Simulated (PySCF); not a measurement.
Two-component Hartree-Fock for Bh(94+) (bohrium, charge +94)

Start: [Ne] 3s2 3p1; 3p3/2 filled at m_j = +3/2. Calculated with PySCF 2.14 in an uncontracted even-tempered set (17 s from 45 bohr⁻², ratio 2.4; 15 p from 59 bohr⁻², ratio 2.4; 4 d from 190 bohr⁻², ratio 2.6; 4 f from 290 bohr⁻², ratio 2.6): generalised Hartree-Fock with the X2C-1e Hamiltonian and a Gaussian nucleus; one run each with spin-orbit coupling (SO) screened by Boettger's factors, then bare. This is a chosen level, not necessarily the ground level.

```json
{"spinor shell": "1s1/2", "electrons": "2", "ε, screened SO (eV)": "-180367.5", "ε, bare SO (eV)": "-180359.9", "weight of nominal j (bare SO)": "1.000", "rms radius, bare SO (bohr)": "0.0118"}
{"spinor shell": "2s1/2", "electrons": "2", "ε, screened SO (eV)": "-43906.6", "ε, bare SO (eV)": "-43904.8", "weight of nominal j (bare SO)": "1.000", "rms radius, bare SO (bohr)": "0.0478"}
{"spinor shell": "2p1/2", "electrons": "2", "ε, screened SO (eV)": "-42976.5", "ε, bare SO (eV)": "-43168.8", "weight of nominal j (bare SO)": "1.000", "rms radius, bare SO (bohr)": "0.0391"}
{"spinor shell": "2p3/2", "electrons": "4", "ε, screened SO (eV)": "-34427.8", "ε, bare SO (eV)": "-34394.1", "weight of nominal j (bare SO)": "1.000", "rms radius, bare SO (bohr)": "0.0505"}
{"spinor shell": "3s1/2", "electrons": "2", "ε, screened SO (eV)": "-17589.6", "ε, bare SO (eV)": "-17589.3", "weight of nominal j (bare SO)": "1.000", "rms radius, bare SO (bohr)": "0.117"}
{"spinor shell": "3p3/2", "electrons": "1", "ε, screened SO (eV)": "-14934.4", "ε, bare SO (eV)": "-14924.6", "weight of nominal j (bare SO)": "1.000", "rms radius, bare SO (bohr)": "0.128"}
```

| quantity | screened SO | bare SO |
| --- | --- | --- |
| E (hartree) | -28048.14578 | -28057.19775 |
| M_J | 3/2 | 3/2 |
| ⟨J²⟩ | 3.750 | 3.750 |
| ⟨L²⟩ | 2.196 | 2.205 |
| ⟨S²⟩ | 0.946 | 0.955 |

Each row is a mean over spinors that exchange with the open shell spreads, by up to 44.936 eV (3s1/2).

Breit and QED terms are absent; they matter most for the inner s and p1/2 levels.

Densities and radii are taken from the X2C orbitals without a picture-change correction, which distorts them close to the nucleus.
